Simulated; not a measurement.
All-electron atom: Pb in [Hg] 6p2.

Calculated with a radial shooting solver on a logarithmic mesh with Libxc functionals: scalar-relativistic Kohn-Sham, PW91, spin-unpolarised, spherical densities, finite nucleus; Fermi nuclear charge, rms radius 5.5012 fm.

Energy parts (hartree):
| part | energy |
|---|---|
| total | -20877.9600 |
| kinetic | 23580.1469 |
| electron-nucleus | -52109.9306 |
| Hartree | 8040.0332 |
| exchange-correlation | -388.2096 |

Orbitals (lengths in bohr, moments of r in powers of bohr):
orbital  occ.  eigenvalue (hartree)      <r^2>       <r^4>   <1/r>
1s          2             -3236.914  0.0003575   3.537e-07   101.3
2s          2             -579.0180   0.005422  0.00005104   23.79
2p          6             -496.9014   0.004617  0.00004234   20.91
3s          2             -138.9980    0.03487    0.001831   8.818
3p          6             -115.4381    0.03612    0.002042   7.980
3d         10             -91.34235    0.02992    0.001568   7.489
4s          2             -31.46595     0.1666     0.03998   3.798
4p          6             -23.74069     0.1909     0.05371   3.414
4d         10             -14.78036     0.2143     0.07225   3.069
5s          2              -5.29668     0.8161      0.9583   1.598
4f         14              -4.88780     0.2467      0.1190   2.675
5p          6              -3.15653      1.076       1.727   1.366
5d         10              -0.77961      1.987       6.938   1.008
6s          2              -0.44469      6.063       58.25  0.5540
6p          2              -0.13028      13.31       322.0  0.3777

The highest occupied level is 6p at -3.545 eV. The electron density at the nucleus is 2.956e+06 e/bohr^3 (large components only). For comparison, the ionisation energy in NIST's Atomic Spectra Database is 7.417 eV (measured). In exact Kohn-Sham theory the highest level is minus the ionisation energy, but local and semilocal functionals leave it too shallow, through self-interaction and a potential that decays too fast; potentials with the right tail come closer. The density falls to 0.001 e/bohr^3 at r = 4.75 bohr.

Beside tabulated values, note that spin-unpolarised runs miss the spin-polarisation part of the exchange energy of open shells, and scalar-relativistic runs lack spin-orbit coupling.

Time and hardware: the run behind this needed 0.18 s (wall time) on one thread (processor not recorded).
